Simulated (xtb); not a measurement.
F$_{2}$Ge, triplet, geometry from GFN2-xTB (the spin is typed, not shown lowest).

Here is a job for xtb.
```
$ xtb mol.xyz --gfn 0 --uhf 2 --gbsa toluene --json

# file mol.xyz
3

Ge     0.01078596    -0.00766682     0.33769324
F      0.83389596     1.52835128    -0.59320123
F     -0.87224604    -1.50109147    -0.60748585
```

Task: What is the computed total energy (GFN0-xTB with GBSA(toluene) (xtb 6.7.1))?

Result: -9.6434 Eh

Task: What partial charges in atom order does GFN0-xTB with GBSA(toluene) give?

Result: Ge1 0.58, F2 -0.29, F3 -0.29
